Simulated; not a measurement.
A set of 12 reactions (hydrogenolysis), with CCSD(T)/CBS values in kJ/mol:

```json
{"reaction": "`O=C=[N][Al]([F])[F]` + H₂ → `O=C=[N][AlH][F]` + H–F", "ΔE": "155.6"}
{"reaction": "`NC(N)S` + H₂ → `NCS` + NH₃", "ΔE": "-64.5"}
{"reaction": "`N[SiH2]S[SiH2]F` + H₂ → `F[SiH2]S[SiH3]` + NH₃", "ΔE": "39.2"}
{"reaction": "`[SiH3]C[SiH2][SeH]` + H₂ → `[SiH3][SeH]` + `C[SiH3]`", "ΔE": "-9.1"}
{"reaction": "`C[N](C)[Zn][O][SiH3]` + H₂ → `C[N](C)[ZnH]` + `O[SiH3]`", "ΔE": "43.2"}
{"reaction": "`FCC(F)=C(F)F` + H₂ → `FCC=C(F)F` + H–F", "ΔE": "-134.4"}
{"reaction": "`OB(F)CF` + H₂ → `CB(O)F` + H–F", "ΔE": "-127.2"}
{"reaction": "`N[SiH]1SS1` + H₂ → `[SiH2]1SS1` + NH₃", "ΔE": "50.5"}
{"reaction": "`C[SiH2]C(F)Br` + H₂ → `C[SiH2]CBr` + H–F", "ΔE": "-123.4"}
{"reaction": "`[SH][Ge]([SH])([SH])[Cl]` + H₂ → `[SH][GeH]([SH])[SH]` + HCl", "ΔE": "56.7"}
{"reaction": "`N[Si]([SiH3])(Cl)O[SiH3]` + H₂ → `N[SiH]([SiH3])O[SiH3]` + HCl", "ΔE": "96.3"}
{"reaction": "`FC(F)(F)[SiH2]Cl` + H₂ → `FC(F)(F)[SiH3]` + HCl", "ΔE": "70.7"}
```

Isolated molecules relaxed with PBE0-D4/def2-TZVP; ΔE leaves out vibrations. CBS: MP2 limit from def2 TZ/QZ plus the TZ coupled-cluster correction, frozen cores. Small cases extrapolate CCSD(T) itself. Functionals use def2-TZVPP. B3LYP here is the variant with VWN-RPA as its local correlation; programs differ in this. For Br, Ge, Se outer-core shells are correlated without core-valence functions, which leaves a few kJ/mol of doubt a bond. Scalar relativity is left out up to krypton. One conformer a species, not always the lowest.

**Question.** Give the mean, mean absolute and largest difference (level minus CCSD(T)/CBS, kJ/mol) for: PBE0-D4, B3LYP-D4, ωB97X-V, ωB97M-V, B2PLYP, PBE, PBE0, B3LYP, MP2/def2-TZVPP, SCS-MP2/def2-TZVPP, CCSD(T)/def2-TZVPP, HF/def2-QZVPP, SCS-MP2/def2-QZVPP, CCSD/CBS(def2). (Estimate.)

**Answer.** Computed: 
```json
{"level": "PBE0-D4", "mean": "-0.5", "mean absolute": "5.4", "largest": "-15.8"}
{"level": "B3LYP-D4", "mean": "3.3", "mean absolute": "6.1", "largest": "16.5"}
{"level": "ωB97X-V", "mean": "1.8", "mean absolute": "6.0", "largest": "16.0"}
{"level": "ωB97M-V", "mean": "2.0", "mean absolute": "5.2", "largest": "13.1"}
{"level": "B2PLYP", "mean": "-1.3", "mean absolute": "5.0", "largest": "-13.0"}
{"level": "PBE", "mean": "-1.3", "mean absolute": "10.3", "largest": "-20.3"}
{"level": "PBE0", "mean": "-4.7", "mean absolute": "8.2", "largest": "-19.5"}
{"level": "B3LYP", "mean": "-4.4", "mean absolute": "10.8", "largest": "-22.7"}
{"level": "MP2/def2-TZVPP", "mean": "2.5", "mean absolute": "4.7", "largest": "9.3"}
{"level": "SCS-MP2/def2-TZVPP", "mean": "0.0", "mean absolute": "1.5", "largest": "-4.3"}
{"level": "CCSD(T)/def2-TZVPP", "mean": "-1.6", "mean absolute": "3.3", "largest": "-6.1"}
{"level": "HF/def2-QZVPP", "mean": "-11.6", "mean absolute": "12.5", "largest": "-35.3"}
{"level": "SCS-MP2/def2-QZVPP", "mean": "0.8", "mean absolute": "1.9", "largest": "4.4"}
{"level": "CCSD/CBS(def2)", "mean": "-3.6", "mean absolute": "3.6", "largest": "-6.0"}
```

The largest T1 diagnostic in the set is 0.016, for `O=C=[N][AlH][F]` (customary mark 0.02).

CCSD(T)/CBS is a level of theory with its own doubt, and the functionals carry their triple-zeta basis error, so these figures describe this set and don't rank the functionals.

Wall-clock times of runs on species here (2 to 15 atoms): PBE0-D4/def2-TZVPP single point (30 runs), 0.05 to 17 s each on 2 to 4 threads, plus one NVIDIA H100 GPU for 3 of the runs; B97M-V/def2-TZVPP single point (26 runs), 0.15 to 23 s each on 2 to 4 threads, plus one NVIDIA H100 GPU for one of the runs; wB97M-V/def2-TZVPP single point (30 runs), 0.15 to 45 s each on 2 to 4 threads, plus one NVIDIA H100 GPU for 3 of the runs; CCSD(T)/def2-QZVPP single point (8 runs), 0.15 s to 5.6 min each on 2 threads, plus one NVIDIA H100 GPU for 3 of the runs; CCSD(T)/def2-TZVPP single point (28 runs), 0.1 s to 6.1 min each on 2 to 4 threads, plus one NVIDIA H100 GPU for 6 of the runs; PBE0-D4/def2-TZVP vibrational analysis (26 runs), 0.15 s to 8.5 min each on 2 to 4 threads, plus one NVIDIA H100 GPU for one of the runs. They ran on various AMD EPYC, Arm Neoverse and Intel Xeon processors (where recorded). Some hosts and some GPUs were shared, and the program was a development build.
